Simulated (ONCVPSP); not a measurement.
## Configuration tests for plutonium (ONCV)

```
Element                 : plutonium (Pu)
Generator               : ONCVPSP 4.0.1
Type                    : optimised norm-conserving Vanderbilt (ONCV)
Functional              : PBEsol
Relativity              : scalar-relativistic
Frozen core             : [Xe] 4f14 5d10
Valence charge          : 16
Reference configuration : 5f6 6s2 6p6 7s2
Partial waves           : 6s+7s: rc 2.65 bohr, ncon 3, nbas 7, qcut 5.5 1/bohr, 2 projectors; 6p: rc 2.95 bohr, ncon 5, nbas 9, qcut 4.3 1/bohr, 2 projectors, debl 1.5 Ha; d scattering state at 0.3 Ha: rc 3.00 bohr, ncon 4, nbas 7, qcut 2.7 1/bohr, 3 projectors, debl 3.6 Ha; 5f: rc 1.55 bohr, ncon 4, nbas 9, qcut 11.8 1/bohr, 1 projector
Local potential         : polynomial inside 1.40 bohr (lpopt 5, dvloc0 1 Ha)
Core correction         : Teter function, fcfact 3.25, rcfact 1.7
```

In the d channel the program set the typed energies aside and used 0.050, 3.650, 7.250 Ha.

Energies are relative to the spin-unpolarised reference configuration 5f6 6s2 6p6 7s2; without spin polarisation the order of configurations can differ from experiment. Not all tests gave a result: 1 of 4 tests not solved or not reliable.

```tsv
valence configuration	charge	ΔE all-electron (eV)	error AE − PS (meV)
5f6 6s2 6p6 7s1	+1	6.357	-5.0
5f6 6s2 6p6 7s0	+2	18.006	-19
5f6 6s2 6p6 6d0.5 7s1.5	0	1.278	-4.0
```

Levels in the configuration 5f6 6s2 6p6 7s0:

```tsv
level	all-electron (eV)	pseudo (eV)
5f	-15.229	-15.249
6s	-62.480	-62.463
6p	-35.776	-35.755
```

Note: ghosts flagged at negative energy: s at -23.7 eV; GHOST(+) flagged for p at 66.0 eV, d at 261.8 eV. A true bound ghost makes a file unfit for plane-wave use.

Cost: the ONCVPSP run behind this took 7.2 s on one thread (processor not recorded).
